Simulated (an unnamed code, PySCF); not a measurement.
C2H6Cl2Si, charge +1, doublet, geometry from GFN2-xTB (a state made from the parent by changing its charge; the spin is typed, not shown lowest). Base run: CASSCF(5,6)/STO-3G in PySCF.

PySCF was given this input:
```python
from pyscf import gto, scf, mcscf
import numpy

mol = gto.M(
    atom='''
C     1.280311   -1.621281   -0.178861
Si   -0.012473   -0.164490    0.029979
C    -1.498045   -1.250026    0.702167
Cl    0.602205    1.114961    1.429244
Cl   -0.470808    0.617803   -1.745046
H     0.907730   -2.354653   -0.886644
H     2.196069   -1.176334   -0.558105
H     1.470874   -2.093732    0.779305
H    -2.328626   -0.571726    0.876695
H    -1.780955   -1.995380   -0.034051
H    -1.217811   -1.734459    1.631898
''',
    basis='sto-3g',
    charge=1,
    spin=1,
    verbose=4,
)

mf = scf.ROHF(mol)
mf.kernel()
mc = mcscf.CASSCF(mf, 6, 5)
mc.fix_spin_(ss=0.75)
mc.kernel()
occ = numpy.linalg.eigvalsh(mc.fcisolver.make_rdm1(mc.ci, mc.ncas, mc.nelecas))[::-1]
ss = mc.fcisolver.spin_square(mc.ci, mc.ncas, mc.nelecas)[0]
print('natural occupations', occ.round(4), ' <S^2>', round(ss, 4))
```

Programs used: unnamed code, PySCF; a row that names a program was run with it.

Variants of this job, named by their change:

```
change                                                ΔE vs base (mEh)            natural occupations  <S^2> of the state        outcome
----------------------------------------------------  ----------------  -----------------------------  ------------------  -------------
base                                                             0.000  1.98 1.96 1.00 0.03 0.02 0.01                0.75      converged
correction = SC-NEVPT2                                          -138.7  1.98 1.96 1.00 0.03 0.02 0.01                0.75      converged
active space = 7 electrons, 5 orbitals                               -                              -                   -  not converged
orbitals = fixed (CASCI); correction = SC-NEVPT2                   ___                            ___                0.75      converged
solver = newton                                                  0.000  1.98 1.96 1.00 0.03 0.02 0.01                0.75      converged
state_average = 2 states                                           ___                              -                   -      converged
code = unnamed; correction = SC-NEVPT2, all electrons            -140.9                              -                   -      converged
active space = 3 electrons, 4 orbitals                          11.204            1.96 1.00 0.03 0.01                0.75      converged
fix_spin_ = off                                                  0.000  1.98 1.96 1.00 0.03 0.02 0.01                0.75      converged
conv_tol = 1e-5                                                  0.000  1.98 1.96 1.00 0.03 0.02 0.01                0.75      converged
active space = 9 electrons, 8 orbitals                               -                              -                   -  not converged
```

Q: Complete the blanks.

A: 
- orbitals = fixed (CASCI); correction = SC-NEVPT2, ΔE vs base (mEh): -132.7
- orbitals = fixed (CASCI); correction = SC-NEVPT2, natural occupations: 2.00 1.99 1.00 0.00 0.00 0.00
- state_average = 2 states, ΔE vs base (mEh): 8.563

Active orbitals are taken around the Fermi level unless the row says otherwise; CASSCF can end in different local minima, and two programs can end on different orbitals. State-averaged rows give the lowest state.

Open shells are given as the SCF converged; they aren't shown to be the lowest states, and a large step between rows can be another state.
